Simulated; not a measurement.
Ideal-gas functions of `[OH][SnH2][F]` at 298.15 K and 1 bar, from a frequency run at PBE0-D4/def2-TZVP.

Molar mass 156.73 g/mol, point group C1 (symmetry number 1), electronic degeneracy 1, moments of inertia 46.824, 90.221, 127.216 u Å². Harmonic wavenumbers (cm⁻¹, unscaled): 147, 211, 443, 504, 610, 633, 655, 672, 858, 1970, 2011, 3895.

Use S(trans) = R[1.5 ln M + 2.5 ln T − 1.1517]; rotational temperatures θ = 24.2544 K / I; S(rot) = R[ln(√π/σ · √(T³/θAθBθC)) + 1.5]; for each mode x = 1.438777 ν̃/T, S = R[x/(eˣ − 1) − ln(1 − e⁻ˣ)] and H = RT x/(eˣ − 1); 1 cm⁻¹ = 0.0119627 kJ/mol; R = 8.31446 J/(mol·K).

Q: By hand: the entropy, in J/(mol·K).

A: Translation 171.9. Rotation: θ = 0.518, 0.2688, 0.1907 K, giving 103.4. Vibration, mode by mode: 11.34, 8.51, 3.42, 2.71, 1.81, 1.66, 1.52, 1.43, 0.69, 0.01, 0.01, 0.00, in all 33.1. Electronic 0.0. Sum 308.4 J/(mol·K).

Q: By hand: H − E and G − E in kJ/mol, counted from the electronic energy.

A: Zero-point energy ½ × 12609 × 0.0119627 = 75.4; thermal vibration 6.0; translation, rotation and pV give 4 RT = 9.9. H − E = 91.3 kJ/mol, and G − E = 91.3 − 298.15 × 308.4/1000 = -0.6 kJ/mol.

Vibration gives 11 % of the entropy, 11.3 J/(mol·K) of it from the mode under 150 cm⁻¹: soft modes count most, and the harmonic formula is weakest for them. The sum counts one conformer and one mirror image; others add a mixing term.

Wall times of runs on this molecule (6 atoms): PBE0-D4/def2-TZVP relaxation, 12 s; PBE0-D4/def2-TZVP vibrational analysis, 45 s. They ran on 2 threads of AMD EPYC 7R13. The hosts were shared, so the times are rough. The program was a development build.
